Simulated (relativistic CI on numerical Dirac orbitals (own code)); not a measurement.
## The 55-electron sequence from Re²⁰⁺ to Pa³⁶⁺

Calculated at this level of theory: Dirac-Coulomb-Breit CI, orbitals from a KLI potential per configuration, QED by a radiative potential, unscaled Slater integrals (own radial code, finite nucleus).

CI space (outside the closed core [Kr] 4d10): 4f7.5s2, 5s2.5p6.6s, 4f.5s2.5p6, 4f9, 4f8.5s. The list is cut by size and lacks configurations that can hold low levels.

Energies above each ion's lowest level, in eV. Levels are followed by their leading LS label, which can pass from one level to another where the coupling changes.

| Ion | 4f9 6H°_15/2 | 4f9 6H°_13/2 | 4f9 6F°_11/2 | 4f9 6H°_9/2 | 4f9 6F°_7/2 |
| --- | --- | --- | --- | --- | --- |
| Re²⁰⁺ | 0 | 1.7522 | 3.0002 | 3.4413 | 4.1112 |
| Os²¹⁺ | 0 | 1.9834 | 2.5616 | 3.7981 | 4.4793 |
| Ir²²⁺ | 0 | 2.2371 | 2.7282 | 4.1768 | 4.6542 |
| Pt²³⁺ | 0 | 2.5149 | 2.8912 | 4.578 | 5.0295 |
| Au²⁴⁺ | 0 | 2.8184 | 3.0514 | 5.0028 | 5.4216 |
| Hg²⁵⁺ | 0 | 3.1494 | 3.2093 | 5.4524 | 5.8344 |
| Tl²⁶⁺ | 0 | 3.5095 | 3.3649 | 5.9285 | 6.2702 |
| Pb²⁷⁺ | 0 | 3.9003 | 3.5186 | 6.4326 | 6.7308 |
| Bi²⁸⁺ | 0 | 4.3234 | 3.6705 | 6.9667 | 7.2168 |
| At³⁰⁺ | 0 | 5.2729 | 7.3514 | 8.1312 | 8.258 |
| Rn³¹⁺ | 0 | 5.8021 | 7.9575 | 8.765 | 8.8003 |
| Fr³²⁺ | 0 | 6.3697 | 8.6003 | 9.4355 | 9.3389 |
| Ra³³⁺ | 0 | 6.9768 | 9.2813 | 10.144 | 9.8621 |
| Ac³⁴⁺ | 0 | 7.6248 | 10.002 | 10.892 | 10.369 |
| Th³⁵⁺ | 0 | 8.3151 | 10.764 | 11.681 | 10.865 |
| Pa³⁶⁺ | 0 | 9.0487 | 11.569 |  |  |

The lowest level keeps the configuration 4f9 and J = 15/2 throughout.

Between Z = 88 and 91 the energy of 4f9 6H°_13/2 follows a local power law Z^7.8. For orientation: electrostatic splittings inside a shell grow about linearly with the screened charge, excitations that change n as its square, and fine structure as its fourth power; written in Z itself the exponents are larger, since the screened charge grows faster in proportion.

Timing: 16 timed runs behind this took 0.39 to 0.56 s of wall time each (median 0.43 s), on one thread of Intel Xeon 6975P-C (Granite Rapids). The hosts were shared with other jobs, which can slow a run.
